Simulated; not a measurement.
`NB(F)[SiH2]Cl` + `CCO` → `CCO[SiH2]Cl` + `NBF`  (cleavage of the Si–B bond)

Gas-phase electronic energies from the program, PBE0-D4/def2-TZVP geometries. CCSD(T)/CBS adds triple-zeta CCSD(T) − MP2 to the extrapolated MP2 energy (def2 sets, frozen cores). This one scheme is used for every species. Functionals use def2-TZVPP. One conformer a species, not always the lowest.

| level | ΔE (kJ/mol) |
| --- | --- |
| ωB97X-V | -122.2 |
| r2SCAN | -121.6 |
| CCSD(T)/def2-TZVPP | -125.7 |
| SCS-MP2/def2-QZVPP | -136.0 |

Question: What does CCSD(T)/CBS give? (Best estimate.)

Answer: The calculation gave: -125.8 kJ/mol. The listed levels differ from it by 3.6, 4.2, 0.1, -10.2 kJ/mol.

Largest T1 diagnostic among the species: 0.012.

From PBE to PBE0 (25 % exact exchange), in def2-TZVPP and without D4, ΔE moves by −6.8 kJ/mol. In def2-TZVPP, CCSD(T) changes the Hartree–Fock value by +19.8 kJ/mol (the triples alone add +2.3 kJ/mol) and MP2 changes it by +11.4 kJ/mol.

CCSD(T)/CBS has its own doubt, a few kJ/mol and more with outer-core shells, so smaller differences from it don't rank the levels.

Wall times of runs on species here (6 to 12 atoms): PBE0-D4/def2-TZVPP single point (4 runs), 0.45 to 6 s each on 2 to 4 threads; CCSD(T)/def2-QZVPP single point, 2.8 min on 2 threads. They ran on Arm Neoverse N1 or Arm Neoverse V1 (where recorded). Some hosts were shared with other jobs. The program was a development build.
